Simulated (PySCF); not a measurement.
Values are calculated unless marked as measured or tabulated.
**Si4GeH12(+)**

Si4GeH12(+) is a small molecule, charge +1, doublet. The structure, one conformer, was relaxed in the gas phase by PBE0-D3(BJ)/def2-SVP. No frequency run checks that it is a minimum.

SMILES: [SiH3][Ge]([SiH3])([SiH3])[SiH3] (charge +1)

Coordinates in Å:
```
Ge1     0.082   -0.070    0.006
Si2     2.325   -0.736   -0.629
Si3    -1.883    0.845   -1.178
Si4     0.525    2.058    1.137
Si5    -0.983   -2.160    0.666
H6      2.965    0.466   -1.231
H7      2.160   -1.865   -1.584
H8      2.959   -1.148    0.652
H9     -2.895    1.037   -0.108
H10    -1.414    2.116   -1.793
H11    -2.244   -0.212   -2.163
H12    -0.785    2.575    1.618
H13     1.466    1.690    2.232
H14     1.145    2.910    0.088
H15    -0.982   -2.987   -0.569
H16    -0.098   -2.701    1.735
H17    -2.352   -1.820    1.140
```

EPR values by unrestricted B3LYP, IGLO-III on Si, def2-TZVP-core on Ge, pcH-1 on H (-core: s and p functions uncontracted, three tight s functions added).

(1) Predict g and the largest hyperfine couplings. Where does the spin sit?

(2) How do the isotropic couplings move with BHandHLYP?

## Answers

(1) g = 2.0031, 2.0726, 2.0747. The spin sits on Ge1 (48 %, bonded to 4 Si) by Mulliken populations.
| atom | isotope | isotropic (MHz) | dipolar, principal values (MHz) |
| --- | --- | --- | --- |
| Si3 | 29Si | -32.7 | -41.2, 19.6, 21.7 |
| H13 | 1H | 61.4 | -3.2, 1.0, 2.3 |
| H16 | 1H | 54.2 | -2.8, 0.7, 2.1 |
| Si4 | 29Si | -22.4 | -31.7, 14.8, 16.9 |
| H11 | 1H | 50.7 | -3.6, 0.8, 2.8 |
| Ge1 | 73Ge | 8.8 | -51.4, 25.6, 25.8 |

(2) Si3 -32.7 to -42.4 MHz, H13 61.4 to 62.3 MHz, H16 54.2 to 53.1 MHz, Si4 -22.4 to -29.1 MHz.

Hyperfine couplings lack scalar relativity, which matters from Cu on.

The 2 runs behind this took 10 min in all, one thread each of Arm Neoverse V1 on a shared host, launched as `OMP_NUM_THREADS=1 python cluster_run.py task.json out`.
